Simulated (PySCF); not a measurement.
Species: `N[SiH2][SiH2]C[SiH3]`. The columns A, B, C and D hold Mulliken, IAO, Hirshfeld and ESP-fitted charges (e) of one PBE0/pcSseg-1 density (PySCF), in a shuffled order. Coordinates in Å (GFN2-xTB); the density's dipole moment is (-0.85, -1.03, 0.47) D.

```json
{"atom": "N1", "x": "-3.152", "y": "0.012", "z": "-0.212", "A": "-1.048", "B": "-0.631", "C": "-0.838", "D": "-0.322"}
{"atom": "Si2", "x": "-1.656", "y": "0.352", "z": "0.580", "A": "+0.541", "B": "+0.490", "C": "+0.607", "D": "+0.274"}
{"atom": "Si3", "x": "-0.044", "y": "-0.771", "z": "-0.620", "A": "+0.253", "B": "+0.275", "C": "+0.440", "D": "+0.243"}
{"atom": "C4", "x": "1.611", "y": "-0.792", "z": "0.325", "A": "-0.504", "B": "-0.845", "C": "-0.813", "D": "-0.246"}
{"atom": "Si5", "x": "2.403", "y": "0.902", "z": "0.629", "A": "+0.439", "B": "+0.492", "C": "+0.604", "D": "+0.311"}
{"atom": "H6", "x": "-3.379", "y": "-0.939", "z": "-0.453", "A": "+0.379", "B": "+0.192", "C": "+0.257", "D": "+0.112"}
{"atom": "H7", "x": "-3.987", "y": "0.487", "z": "0.092", "A": "+0.410", "B": "+0.194", "C": "+0.261", "D": "+0.117"}
{"atom": "H8", "x": "-1.665", "y": "-0.002", "z": "2.018", "A": "-0.151", "B": "-0.106", "C": "-0.156", "D": "-0.099"}
{"atom": "H9", "x": "-1.591", "y": "1.817", "z": "0.544", "A": "-0.101", "B": "-0.081", "C": "-0.119", "D": "-0.082"}
{"atom": "H10", "x": "0.227", "y": "-0.207", "z": "-1.952", "A": "-0.076", "B": "-0.036", "C": "-0.103", "D": "-0.077"}
{"atom": "H11", "x": "-0.396", "y": "-2.183", "z": "-0.887", "A": "-0.086", "B": "-0.055", "C": "-0.105", "D": "-0.081"}
{"atom": "H12", "x": "1.461", "y": "-1.286", "z": "1.286", "A": "+0.132", "B": "+0.172", "C": "+0.160", "D": "+0.041"}
{"atom": "H13", "x": "2.319", "y": "-1.415", "z": "-0.223", "A": "+0.159", "B": "+0.176", "C": "+0.164", "D": "+0.044"}
{"atom": "H14", "x": "3.667", "y": "0.742", "z": "1.357", "A": "-0.113", "B": "-0.081", "C": "-0.117", "D": "-0.080"}
{"atom": "H15", "x": "2.682", "y": "1.559", "z": "-0.650", "A": "-0.109", "B": "-0.076", "C": "-0.120", "D": "-0.078"}
{"atom": "H16", "x": "1.494", "y": "1.734", "z": "1.423", "A": "-0.123", "B": "-0.079", "C": "-0.124", "D": "-0.077"}
```

**Question.** Which column most likely holds the ESP-fitted charges?

**Answer.** A. Σ q r misses the density's dipole by 0.02 D (A), 0.98 D (D), 1.51 D (C), 1.94 D (B). Charges fitted to the outside potential are the only set here that is tied to the molecule's multipoles.

**Question.** And the Hirshfeld charges?

**Answer.** D. The mean sizes are 0.143 e (D), 0.249 e (B), 0.289 e (A), 0.312 e (C), and Hirshfeld charges are commonly the smallest of these schemes.

As computed, A = ESP-fitted, B = Mulliken, C = IAO, D = Hirshfeld. Hydrogens on carbon: ESP-fitted +0.13 to +0.16, Mulliken +0.17 to +0.18, IAO +0.16 to +0.16, Hirshfeld +0.04 to +0.04 e.

The ESP scheme fits charges at the nuclei, held to the total charge, to the electrostatic potential on points at 1.4 to 2.0 times the van der Waals radii. The Hirshfeld scheme weights the molecular density at each point by an atom's share of the summed free-atom densities.

The structure is a single GFN2-xTB conformer in the gas phase; no vibrational or solvent corrections.

Shape of the structure used: `[NH2:1][SiH2:2][SiH2:3][CH2:4][SiH3:5]`: N1–Si2–Si3–C4 -168°, Si2–Si3–C4–Si5 -63°, H–N1–Si2–Si3 48°, H–N1–Si2–Si3 -173°.

The PBE0/pcSseg-1 NMR shielding run behind this (16 atoms in its input) took 29 s (wall time) on one thread (processor not recorded).
